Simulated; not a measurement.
Series CuX(AsMe3): binding per atom (eV) at several levels, gas phase, relaxed structures. Binding counts from free atoms in the multiplicity of their measured ground term, without zero-point energy. Names give formal oxidation states. The structures are stationary points that may keep the symmetry of their start. Correlated methods freeze inner cores and use unrestricted references for open shells.

| species | state | geometry | PBE-D4/def2-SVP | r2SCAN-D4/def2-TZVP | PBE0-D4/def2-SVP | PBE0-D4/def2-TZVP | MP2/def2-TZVP | CCSD(T)/def2-SVP |
| --- | --- | --- | --- | --- | --- | --- | --- | --- |
| Cu(AsMe3)H (C3H10AsCu) | singlet | PBE-D4/def2-SVP | 3.58 | 3.51 | 3.52 | 3.49 | 3.38 | 3.31 |
| Cu(AsMe3)(CN) (C4H9AsCuN) | singlet | r2SCAN-D4/def2-SVP | 4.03 | 3.90 | 3.93 | 3.90 | 3.82 | 3.69 |
| Cu(AsMe3)Me (C4H12AsCu) | singlet | PBE-D4/def2-SVP | 3.73 | 3.65 | 3.67 | 3.63 | 3.53 | 3.45 |

Cost: 31 timed runs behind this needed 1.6 s to 2.4 min of wall time each (median 9.5 s), on 2 to 4 threads of various AMD EPYC, Arm Neoverse and Intel Xeon processors, plus one NVIDIA H100 GPU for 8 of the runs. Shared hosts and GPUs; development build.
